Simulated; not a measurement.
Initial-state core-level shifts of neutral radium when its valence configuration changes from [Rn] 7s2. Method: scalar-relativistic Kohn-Sham, BLYP, spin-polarised, spherical densities, finite nucleus; open shells are filled with parallel spins first (spin-orbit coupling, left out, can overturn this in heavy ions); Fermi nuclear charge, rms radius 5.7211 fm; computed with a radial shooting solver on a logarithmic mesh with Libxc functionals. Shifts are changes of the shell-averaged eigenvalues in eV (positive: less bound); the change of the density at the nucleus, which sets a Mossbauer isomer shift, is in e/bohr^3, on a base of 4.85e+06.

6d1 7s1: 2s +0.532; 4p +0.527; 4f +0.527; 5d +0.539; density at nucleus -85.1
7s1 7p1: 2s -1.298; 4p -1.300; 4f -1.299; 5d -1.289; density at nucleus -73.4
6d0.5 7s1.5: 2s +0.269; 4p +0.266; 4f +0.266; 5d +0.272; density at nucleus -44.1
5f1 6d0.5 7p0.5: 2s -3.039; 4p -3.025; 4f -3.022; 5d -2.997; density at nucleus -163.5
7p2: 2s -2.574; 4p -2.577; 4f -2.577; 5d -2.553; density at nucleus -159.3
7s0.5 7p1.5: 2s -1.947; 4p -1.950; 4f -1.949; 5d -1.933; density at nucleus -115.4

Cost: 7 timed runs behind this took 0.33 to 0.57 s of wall time each (median 0.35 s), on one thread (processor not recorded).
